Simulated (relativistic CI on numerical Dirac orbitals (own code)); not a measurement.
Radial Dirac CI calculation of Sb XXV.

Command:

```sh
python run_levels.py task.json out
```

Input:

```
atom Sb  Z=51  charge=24  electrons=27
nucleus A=121  rms_radius_fm=6.0843
hamiltonian dirac-coulomb  breit=on  qed=on  c_scale=1
orbitals kli  potential=per-configuration
slater_scale 1
correlation none
mixing on
grid step=0.0125 r_max=4.6
scf mixing=0.4 start=green max_iterations=150 tolerance=2e-08 node_fill=0.05
configurations
  [Ar] 3d9
end
```

Output:

```
SCF 1: [Ar] 3d9
 iter      energy (Ha)   residual   last orbital (Ha)
    1     -6100.967806   5.41e+00    -83.85258
    2     -6169.215316   2.94e+00    -65.47663
    3     -6195.902828   2.20e-01    -47.22133
    4     -6196.176498   1.58e-01    -48.38533
    5     -6196.243395   4.92e-03    -47.50680
    6     -6196.243363   1.25e-03    -47.48465
    7     -6196.243341   1.75e-05    -47.47636
    8     -6196.243341   1.36e-06    -47.47645
    9     -6196.243341   8.77e-07    -47.47646
   10     -6196.243341   4.82e-09    -47.47645
orbital energies (Ha): 2s -199.6092  2p1/2 -188.8178  2p3/2 -179.5420  3s -61.6012  3p1/2 -57.2301  3p3/2 -55.4120  3d3/2 -47.8661  3d5/2 -47.4765
configuration averages (Ha): Dirac-Coulomb, Breit, QED
  3d9                          -6196.243341    4.606638    3.143885
levels: no., configuration, term, J, E (cm-1), weight
   1 3d9                    2D   5/2              0.0  1.00
   2 3d9                    2D   3/2          80355.1  1.00
lowest total energy -6188.639269 Ha
end: converged
```

Against the reference input this run has: nuclear radius 6.0843 fm. The reference run ends at -6188.750940 Ha with Breit and QED terms. With a changed speed of light or nuclear radius the levels are not those of the real ion, and the QED model is not rescaled.

Run time about 0.048 s of CPU on one thread of Neoverse-V1 (shared host).
